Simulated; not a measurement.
Computed with an electronic-structure code on PBE0-D4/def2-TZVP structures; ΔE is electronic, products minus reactants. CCSD(T)/CBS is the MP2 limit (def2-TZVPP, def2-QZVPP) plus CCSD(T) − MP2 in def2-TZVPP, frozen cores. This one scheme is used for every species. Functionals use def2-TZVPP. B3LYP here is the variant with VWN-RPA as its local correlation; programs differ in this. Scalar relativity is left out up to krypton. Each species was taken in one conformer, which may not be the lowest.

`O[SiH2][SiH](F)Cl` + `[NH2][ZnH]` → `O[SiH2][NH][ZnH]` + `F[SiH2]Cl`  (cleavage of the Si–Si bond)

Problem. Is it downhill or uphill in electronic energy at CCSD(T)/CBS, and by how much? (An estimate is asked.)

Solution. Computed: Downhill: ΔE = -1.10 eV.

Problem. What do these levels give: r2SCAN-D4, PBE0-D4, B3LYP-D4, ωB97M-V, B2PLYP, r2SCAN, PBE0, HF/def2-TZVPP, CCSD(T)/def2-TZVPP, SCS-MP2/def2-QZVPP, MP2/CBS(def2), CCSD/CBS(def2)? (Estimate.)

Solution. The calculation gave: r2SCAN-D4 -1.03, PBE0-D4 -0.92, B3LYP-D4 -0.99, ωB97M-V -1.11, B2PLYP -1.08, r2SCAN -1.03, PBE0 -0.93, HF/def2-TZVPP -1.28, CCSD(T)/def2-TZVPP -1.13, SCS-MP2/def2-QZVPP -1.18, MP2/CBS(def2) -1.15, CCSD/CBS(def2) -1.12 eV.

Largest T1 diagnostic among the species: 0.016.

In def2-TZVPP, CCSD(T) changes the Hartree–Fock value by +0.15 eV (the triples alone add +0.02 eV) and MP2 by +0.09 eV. From PBE to PBE0 (25 % exact exchange), in def2-TZVPP and without D4, ΔE moves by −0.13 eV.

Wall times of runs on species here (5 to 9 atoms): PBE0-D4/def2-TZVPP single point (4 runs), 1.3 to 3.2 s each on 2 to 4 threads; B97M-V/def2-TZVPP single point (2 runs), 3.5 to 6 s each on 2 threads; MP2/def2-QZVPP single point, 18 s on 4 threads; CCSD(T)/def2-TZVPP single point (2 runs), 6.5 s to 2.2 min each on 2 to 4 threads. They ran on various AMD EPYC and Arm Neoverse processors (where recorded). Some hosts were shared, and the program was a development build.
